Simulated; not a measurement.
Results at the PBE0-D4/def2-TZVP geometry: LUMO energy (B3LYP/def2-TZVPP) -0.60 eV; HOMO–LUMO gap (B3LYP/def2-TZVPP) 7.02 eV; HOMO energy (B3LYP/def2-TZVPP) -7.62 eV.

Each molecule was computed in one conformer, which needn't be the lowest.

Which molecule gave them?
A. `C[SiH2]C(F)S`
B. `N[SiH](C=O)CCl`
C. `O=C(S)N[SiH3]`
D. `[GeH3][SiH]1BO1`

C. The others give `C[SiH2]C(F)S`: -0.01, 7.18, -7.19; `[GeH3][SiH]1BO1`: -1.31, 5.47, -6.79; `N[SiH](C=O)CCl`: -1.87, 4.97, -6.84.

B3LYP here is the variant with VWN-RPA as its local correlation; programs differ in this.

Wall-clock times of runs on species here: PBE0-D4/def2-TZVP vibrational analysis (2 runs), 37 s to 3.7 min each. They ran on 4 threads of AMD EPYC 9R45 (where recorded). Some shared hosts; development build.
